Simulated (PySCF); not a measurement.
# `InChI=1S/C4H3ClF2O/c1-2(6)3(7)4(5)8/h1H3/b3-2+`

Molfile (atoms numbered from 1):
```
C4H3ClF2O
     RDKit          3D

 11 10  0  0  0  0  0  0  0  0999 V2000
   -1.7933    0.0378    0.2267 C   0  0  0  0  0  0  0  0  0  0  0  0
   -0.4356    0.2238   -0.3359 C   0  0  0  0  0  0  0  0  0  0  0  0
   -0.4041    0.8628   -1.5023 F   0  0  0  0  0  0  0  0  0  0  0  0
    0.7212   -0.1870    0.2178 C   0  0  0  0  0  0  0  0  0  0  0  0
    0.6533   -0.8299    1.3983 F   0  0  0  0  0  0  0  0  0  0  0  0
    2.0517    0.0098   -0.3605 C   0  0  0  0  0  0  0  0  0  0  0  0
    2.3088    0.5521   -1.3869 O   0  0  0  0  0  0  0  0  0  0  0  0
    3.3207   -0.6655    0.6571 Cl  0  0  0  0  0  0  0  0  0  0  0  0
   -2.2624    1.0112    0.3699 H   0  0  0  0  0  0  0  0  0  0  0  0
   -1.7483   -0.4933    1.1719 H   0  0  0  0  0  0  0  0  0  0  0  0
   -2.4065   -0.5191   -0.4821 H   0  0  0  0  0  0  0  0  0  0  0  0
  1  2  1  0
  2  3  1  0
  2  4  2  0
  4  5  1  0
  4  6  1  0
  6  7  2  0
  6  8  1  0
  1  9  1  0
  1 10  1  0
  1 11  1  0
M  END
```

Computed, not measured: PySCF 2.14.0, GIAO HSE06/6-31++G** magnetisability, rotational g tensor and spin-rotation constants, non-relativistic, gas phase. Geometry: GFN2-xTB.

Question: Give the nuclear spin-rotation constants along the inertial axes (H = +C I·J) beside the isotropic shieldings.

Answer: Rotational constants 3.1792, 1.1510, 0.8495 GHz. A star marks the isotopologue with that one atom substituted, in its own axes.
```tsv
atom	isotope	Caa (kHz)	Cbb (kHz)	Ccc (kHz)	mean (kHz)	σ (ppm)
F3	19F	5.087	1.533	0.193	2.271	286.5
F5	19F	1.974	0.994	0.613	1.194	342.1
Cl8	35Cl	0.579	0.612	0.328	0.506	528.6
H9	1H	-0.179	-0.130	-0.025	-0.111	29.7
H10	1H	-0.307	0.029	-0.099	-0.126	29.2
H11	1H	-0.176	-0.129	-0.026	-0.111	29.7
C1	13C*	0.390	0.140	0.102	0.210	180.9
C2	13C*	1.099	0.521	0.197	0.606	34.1
C4	13C*	0.985	0.472	0.175	0.544	57.7
C6	13C*	1.513	0.319	0.218	0.683	38.6
O7	17O*	-1.677	-0.912	-0.072	-0.887	-176.6
```
For the geometry as given, no vibrational averaging.

Run time: the PySCF run behind this (11 atoms in its input) took 68 s of wall time on one thread of Arm Neoverse N1, with a peak memory of 0.87 GiB. The host was shared with other jobs.
